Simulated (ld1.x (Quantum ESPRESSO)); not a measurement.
Building the ultrasoft potential for Po (PBE, fully relativistic).

- Element: polonium (Po)
- Generator: ld1.x (Quantum ESPRESSO) 7.5
- Type: ultrasoft
- Functional: PBE
- Relativity: fully relativistic
- Frozen core: [Xe] 4f14
- Valence charge: 16
- Reference configuration: 5d10 6s2 6p4
- Partial waves: 6s (bound): rcut 1.55, rcutus 1.95 bohr; 6s channel at 0.55 Ry: rcut 1.55, rcutus 1.95 bohr; 6p (bound): rcut 1.50, rcutus 2.05 bohr; 6p channel at 0.05 Ry: rcut 1.50, rcutus 2.05 bohr; 5d (bound): rcut 1.70, rcutus 2.05 bohr; 5d channel at 1.95 Ry: rcut 1.70, rcutus 2.05 bohr
- Local potential: all-electron potential smoothed inside 2.05 bohr (lloc = -1)
- Core correction: none
- Augmentation charge: PSQ, inside the norm-conserving radii

Open shells are filled in proportion to 2j + 1 (rel_dist='average').

All-electron outer shells of the reference configuration (PBE, scalar-relativistic, ld1.x):

```json
{"shell": "5s", "level (eV)": "-171.91", "outermost node (bohr)": "0.43", "outermost maximum (bohr)": "0.76"}
{"shell": "5p", "level (eV)": "-106.19", "outermost node (bohr)": "0.47", "outermost maximum (bohr)": "0.83"}
{"shell": "5d", "level (eV)": "-33.23", "outermost node (bohr)": "0.50", "outermost maximum (bohr)": "0.99"}
{"shell": "6s", "level (eV)": "-16.91", "outermost node (bohr)": "0.96", "outermost maximum (bohr)": "1.79"}
{"shell": "6p", "level (eV)": "-5.62", "outermost node (bohr)": "1.11", "outermost maximum (bohr)": "2.30"}
```

Results:

```json
{
  "Cutoffs needed": "30 Ry and 50 Ry (the cutoffs (Ry, on a coarse ladder) from which the occupation-weighted sum of valence levels, in a spherical-Bessel basis at the reference potential, stays within 10 and 1 mRy of its value at 400 Ry)",
  "Ghost test": "no extra level below or beside the all-electron valence levels (s, p1/2, p3/2, d3/2, d5/2, f tested) (spherical-Bessel basis up to 400 Ry, 20 bohr box)",
  "Largest excitation error": "+30 meV (all-electron minus pseudo) for 5d9 6s2 6p5, out of 7 test configurations",
  "Lowest eigenvalue of the overlap operator": "0.38 (s channel)",
  "Density cutoff estimated by the generator": "149 Ry"
}
```

Generation and tests took about 5.6 s on one core of a shared server CPU.
